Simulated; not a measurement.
Compare A (`BOC(=C)[SiH3]`) with its isomer B (`CC1([SiH3])BO1`).

Gas-phase electronic energies from the program, PBE0-D4/def2-TZVP geometries. CCSD(T)/CBS adds triple-zeta CCSD(T) − MP2 to the extrapolated MP2 energy (def2 sets, frozen cores). DFT in def2-TZVPP. B3LYP here is the variant with VWN-RPA as its local correlation; programs differ in this. Each species was taken in one conformer, which may not be the lowest.

**Question.** Which isomer does CCSD(T)/CBS put lower? Give the gap. (Estimate.)

**Answer.** Computed: A, by 26.2 kJ/mol.

**Question.** Give E(B) − E(A) in kJ/mol with PBE-D4, MP2/def2-TZVPP, CCSD/def2-TZVPP, HF/def2-TZVPP, B3LYP-D4, B3LYP, r2SCAN-D4. (An estimate is asked.)

**Answer.** The calculation gave: PBE-D4 13.2, MP2/def2-TZVPP 16.8, CCSD/def2-TZVPP 29.6, HF/def2-TZVPP 55.2, B3LYP-D4 34.0, B3LYP 33.2, r2SCAN-D4 16.2. None reverses the order clearly.

Largest T1 diagnostic: 0.015.

In def2-TZVPP, CCSD(T) changes the Hartree–Fock value by −27.8 kJ/mol (the triples alone add −2.2 kJ/mol) and MP2 changes it by −38.4 kJ/mol.

Wall-clock times of runs on species here (12 atoms): PBE-D4/def2-TZVPP single point (2 runs), 1 to 2.3 s each; CCSD(T)/def2-TZVPP single point (2 runs), 39 s to 2 min each. They ran on 4 threads of AMD EPYC 7B13 or AMD EPYC 9R45. The hosts were shared, so the times are rough. The program was a development build.
